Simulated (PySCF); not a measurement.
## Substituent chemical shifts

Parent skeleton `[CH3:1][CH:2]=[NH:3]`; one hydrogen on atom 3 is replaced by X. Hydrogens on one atom are averaged.

PySCF calculation with GIAO PBE0/pcSseg-1 shieldings and geometry: GFN2-xTB; isolated molecule, one computed conformer, fast rotation and ring inversion assumed for equivalent nuclei, non-relativistic Hamiltonian.

Scale: ¹³C (σ = 186.93 ppm), ¹H (σ = 31.72 ppm) against TMS; ¹⁵N (σ = 267.73 ppm) vs NH3 (reference shieldings calculated alike).

(1) Order these by the shift of H(C1), most shielded first.
A. X = CH2CF3
B. X = Ph
C. X = CHO

(2) Order these by the shift of N3, most shielded first.
A. X = Ph
B. X = CH2CF3
C. X = CHO
D. X = iPr

## Answers

(1) B (1.88 ppm), C (2.08 ppm), A (2.20 ppm).

(2) B (356.9 ppm), D (395.7 ppm), A (401.9 ppm), C (405.5 ppm).

Experimental scales use liquid or dissolved standards, which lie at an offset from isolated NH3 (liquid NH3: subtract about 20 ppm). Unscaled 15N shifts of sp2 nitrogen come out 20 to 40 ppm too high even then.

Run times: 4 timed runs behind this (PBE0/pcSseg-1 NMR shielding; inputs of 10 to 18 atoms) needed 45 s to 2.6 min of wall time each, on one thread of Intel Xeon at 2.5 GHz (where recorded). Some hosts were shared with other jobs.
